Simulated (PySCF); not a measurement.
Calculated NMR parameters of pivaloyl fluoride

* Formula: C5H9FO
* SMILES: CC(C)(C)C(=O)F
* InChI: InChI=1S/C5H9FO/c1-5(2,3)4(6)7/h1-3H3
* Point group of the computed structure: Cs
* Degrees of unsaturation: 1
* Carbon signals: 3
* Proton signals: 1

Molfile (atoms numbered from 1):
```
C5H9FO
     RDKit          3D

 16 15  0  0  0  0  0  0  0  0999 V2000
    0.1340    1.3019   -0.8050 C   0  0  0  0  0  0  0  0  0  0  0  0
   -0.0570    0.0395    0.0348 C   0  0  0  0  0  0  0  0  0  0  0  0
   -0.4380   -1.1516   -0.8546 C   0  0  0  0  0  0  0  0  0  0  0  0
    1.2162   -0.2817    0.8293 C   0  0  0  0  0  0  0  0  0  0  0  0
   -1.1765    0.2731    1.0117 C   0  0  0  0  0  0  0  0  0  0  0  0
   -1.8578    1.2214    1.1777 O   0  0  0  0  0  0  0  0  0  0  0  0
   -1.3864   -0.8275    1.7998 F   0  0  0  0  0  0  0  0  0  0  0  0
    0.3892    2.1471   -0.1707 H   0  0  0  0  0  0  0  0  0  0  0  0
    0.9333    1.1510   -1.5255 H   0  0  0  0  0  0  0  0  0  0  0  0
   -0.7801    1.5445   -1.3410 H   0  0  0  0  0  0  0  0  0  0  0  0
    0.3678   -1.3509   -1.5566 H   0  0  0  0  0  0  0  0  0  0  0  0
   -1.3432   -0.9358   -1.4181 H   0  0  0  0  0  0  0  0  0  0  0  0
   -0.6063   -2.0429   -0.2548 H   0  0  0  0  0  0  0  0  0  0  0  0
    1.4771    0.5468    1.4843 H   0  0  0  0  0  0  0  0  0  0  0  0
    1.0786   -1.1743    1.4348 H   0  0  0  0  0  0  0  0  0  0  0  0
    2.0417   -0.4518    0.1424 H   0  0  0  0  0  0  0  0  0  0  0  0
  1  2  1  0
  2  3  1  0
  2  4  1  0
  2  5  1  0
  5  6  2  0
  5  7  1  0
  1  8  1  0
  1  9  1  0
  1 10  1  0
  3 11  1  0
  3 12  1  0
  3 13  1  0
  4 14  1  0
  4 15  1  0
  4 16  1  0
M  END
```

Computed data (PySCF): PBE0/pcSseg-1 with gauge-including orbitals, coordinates at the GFN2-xTB level. A single conformation, averaged over atoms made equivalent by symmetry, fast rotation or ring inversion, isolated molecule, relativity neglected.

References, each an isolated molecule treated in the same way: ¹H and ¹³C vs TMS; ¹⁹F vs CFCl3; H2O for ¹⁷O.

| carbon | δC, type | δH (multiplicity) | HMBC from (2–3 bonds) | span of the C tensor (ppm) |
| --- | --- | --- | --- | --- |
| C1/C3/C4 | 28.1, CH3 | 1.33 (s) | H8/H9/H10/H11/H12/H13/H14/H15/H16 | 43 |
| C2 | 40.3, C | – | H8/H9/H10/H11/H12/H13/H14/H15/H16 | 28 |
| C5 | 177.6, C | – | H8/H9/H10/H11/H12/H13/H14/H15/H16 | 221 |

Other nuclei:
| atoms | nucleus | environment | δ (ppm) | σ (ppm) |
| --- | --- | --- | --- | --- |
| F7 | ¹⁹F | fluorine bonded to C | 26.1 | 144.9 |
| O6 | ¹⁷O | carbonyl oxygen | 448.9 | -112.9 |

Carbon types of the structure: 2 × C, 3 × CH3, which accounts for all hydrogens. δC 177.6: carbonyl carbon. δC 40.3: quaternary sp3 carbon α to a carbonyl; α to the electron-withdrawing carbonyl group. δC 28.1: methyl carbon; a saturated carbon with 1 carbon neighbour and no heteroatom attached. δH 1.33: hydrogen on a methyl carbon.

Splittings by ¹⁹F in the carbon and heteronuclear signals aren't shown, as no couplings were computed. Shifts are as computed. Against solution values, carbons near 30 ppm lie about +3 ppm off and those near 130 ppm about +5 ppm. Of 1211 compounds with measured shifts, 218 miss one by over three times the rms of a fit or turn the order of signals round; such compounds aren't used in these exercises. Unscaled 19F shifts against computed CFCl3 carry errors that often reach 10 to 50 ppm. Unscaled 17O shifts of doubly bonded oxygen tend to come out too high, by tens of ppm or more. Experimental scales use liquid or dissolved standards, which lie at an offset from isolated H2O (liquid H2O: subtract about 36 ppm).

Timing: the PBE0/pcSseg-1 NMR shielding run behind this (16 atoms in its input) needed 23 s on one thread (processor not recorded).
